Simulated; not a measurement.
At1.5+, configuration [Hg] 6p(up 2.25, down 1.25) (fractional occupations, a model configuration). Method: scalar-relativistic Kohn-Sham, LDA (Slater exchange, Perdew-Wang correlation), spin-polarised, spherical densities, finite nucleus; Fermi nuclear charge, rms radius 5.5391 fm; computed with a radial shooting solver on a logarithmic mesh with Libxc functionals.

Unscreened Slater integrals over Kohn-Sham orbitals (eV). They are taken over the spin-up orbitals.

| integral | value |
|---|---|
| F0(6p,6p) | 10.208 |
| F2(6p,6p) | 5.5676 |
| F0(6p,6s) | 11.256 |
| G1(6p,6s) | 6.9624 |
| F0(6p,5d) | 12.543 |
| F2(6p,5d) | 4.0030 |
| G1(6p,5d) | 1.4048 |
| G3(6p,5d) | 1.2428 |
| F0(6s,6s) | 12.879 |
| F0(6s,5d) | 15.226 |
| G2(6s,5d) | 2.9763 |
| F0(5d,5d) | 21.874 |
| F2(5d,5d) | 11.511 |
| F4(5d,5d) | 7.7439 |

Derived for the open shells (J is the average intra-shell exchange parameter used in DFT+U). 6p: J = F2/5 = 1.114 eV.

Time and hardware: the run behind this needed 0.33 s of wall time on one thread (processor not recorded).
